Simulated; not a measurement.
Reactions of C3H5I, SMILES `C=CCI`.

Computed with an electronic-structure code on PBE0-D4/def2-TZVP structures; ΔE is electronic, products minus reactants. CCSD(T)/CBS adds triple-zeta CCSD(T) − MP2 to the extrapolated MP2 energy (def2 sets, frozen cores). This one scheme is used for every species, atoms too. DFT in def2-TZVPP. Open shells (•) are unrestricted, without spin–orbit coupling. Spin–orbit coupling would lower the free atoms: a little for C; strongly for I. Elements past krypton have def2 core potentials. For I outer-core shells are correlated without core-valence functions, so the limit isn't a true one: a few kJ/mol of doubt a bond, and 10 to 20 or more in all where bonds break to atoms. One conformer a species, not always the lowest.

```
                                           reaction  CCSD(T)/CBS(def2) (kJ/mol)
                         `C=CCI` → 3 C• + 5 H• + I•                           ?
          `C=CCI` + `O[SiH3]` → `[SiH3]OCI` + `C=C`                           ?
                      `C=CCI` + CH₄ → `CCI` + `C=C`                          19
                 `C=CCI` + `O=CO` → `C=CCOC=O` + HI                          42
           `C=CCI` + `[SiH3]S` → `C=CCS[SiH3]` + HI                          10
`C=CCI` + `[AlH2][SiH3]` → `C=C[SiH2][AlH2]` + `CI`                         -20
               `C=CCI` → `C=CI` + `[CH2]` (triplet)                         451
`C=CCI` + `CCNC(C)(C)C` → `C=CN(CC)C(C)(C)C` + `CI`                           4
```

(1) Fill in the missing values. (Estimate.)

Largest T1 diagnostic: 0.016, for `O=CO`.

Results:

(1) The program gave: `C=CCI` → 3 C• + 5 H• + I•: +3424.2 kJ/mol; `C=CCI` + `O[SiH3]` → `[SiH3]OCI` + `C=C`: +62.4 kJ/mol.

Wall times of runs on species here (2 to 26 atoms): PBE0-D4/def2-TZVPP single point (18 runs), 0.25 to 11 s each on 2 to 4 threads, plus one NVIDIA H100 GPU for 2 of the runs; PBE0-D4/def2-TZVP vibrational analysis (14 runs), 1.7 s to 3.4 min each on 2 to 4 threads. They ran on various AMD EPYC and Arm Neoverse processors (where recorded). Some hosts and some GPUs were shared, so the times are rough. The program was a development build.
